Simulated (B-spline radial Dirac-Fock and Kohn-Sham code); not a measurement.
## EELS cross sections of the Fl N6 edge

System: atomic flerovium, configuration [Rn] 5f14 6d10 7s2 7p2 (predicted ground configuration). Calculated with an atomic code on a B-spline grid, using the first Born approximation with generalised oscillator strengths from a Dirac-Hartree-Slater potential (longitudinal and transverse terms; continuum final states only, so no white lines or fine structure). The edge is taken at 1132.6 eV (orbital energy of the model).

Partial cross sections σ(β, Δ) in barn, integrated over a window Δ above the edge and up to the collection semi-angle β, for parallel illumination:

```csv
E₀ (kV),β (mrad),Δ = 25 eV,Δ = 50 eV,Δ = 100 eV,Δ = 200 eV,Δ = 300 eV
60,10,3.74,31.4,582,1290,1730
60,50,22.3,151,2600,5960,8210
60,100,37.6,209,3150,7270,10100
80,5,1.49,12.7,237,522,694
80,20,9.45,76.0,1410,3190,4340
80,50,21.1,139,2370,5440,7520
100,5,1.77,15.3,286,631,840
100,10,4.68,39.8,748,1680,2260
100,20,9.51,76.1,1410,3200,4370
100,50,20.2,130,2180,5030,6960
120,10,4.95,42.1,795,1790,2420
120,100,27.5,149,2210,5100,7110
200,5,?,?,?,?,?
300,20,9.69,71.4,1290,2960,4090
```

**Question.** Give the row for 200 kV and 5 mrad.

**Answer.** 2.79 b for 25 eV, 24.4 b for 50 eV, 463 b for 100 eV, 1040 b for 200 eV, 1400 b for 300 eV.
